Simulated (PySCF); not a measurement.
## Computed properties of Ga2(mu-OMe)2(Cl)4 (C2H6Cl4Ga2O2), SMILES C[O][Ga]([Cl])[Cl].C[O][Ga]([Cl])[Cl] (of the two monomers; the molecule is their bridged dimer), neutral, multiplicity 1

Ga2(mu-OMe)2(Cl)4 (C2H6Cl4Ga2O2), SMILES C[O][Ga]([Cl])[Cl].C[O][Ga]([Cl])[Cl] (of the two monomers; the molecule is their bridged dimer), neutral, multiplicity 1. Geometry: PBE0-D3(BJ)/def2-SVP. The isomer is the one that the SMILES or the coordinates give; other isomers of the formula were not compared. One conformer was computed; it need not be the lowest. All values are computed for the isolated molecule unless a solvent is named; none is compared with measurement here.

**Structure.** The optimised structure has C2h symmetry. All 42 harmonic modes at PBE0-D3(BJ)/def2-SVP (PySCF) are real, so it is a minimum.

**Vibrations.** The strongest infrared lines (harmonic, unscaled, degenerate partners summed) lie at 1107 cm⁻¹ (461 km/mol, O 50 %, C 45 %), 580 cm⁻¹ (303 km/mol, O 77 %, Ga 15 %, H 8 %), 468 cm⁻¹ (156 km/mol, Cl 51 %, Ga 46 %). The softest mode is at 32 cm⁻¹ and the zero-point energy is 57.8 kcal/mol.

**Electronic structure.** B3LYP/def2-SVP (PySCF) places the frontier levels at -8.59 and -1.32 eV, a gap of 7.27 eV, and gives a dipole moment of 0.00 D and a mean polarisability of 105.8 bohr³.

**Excitations.** TDA-PBE0/def2-SVP (PySCF) has S1 at 6.63 eV (187 nm, f = 0.009, weak); the most intense of the 6 singlets computed lies at 6.96 eV (f = 0.12). T1 (TDA) is at 6.27 eV, 0.36 eV under S1. No vertical singlet excitation falls in the visible range (under 3.1 eV).

**NMR.** GIAO shifts at KT2/pcSseg-1 (PySCF) (non-relativistic, atoms alike by connectivity averaged): ¹³C at 57.8 ppm against TMS; ¹H at 4.2 ppm against TMS. Without spin–orbit terms, shifts of atoms bonded to Cl or Br come out too high.
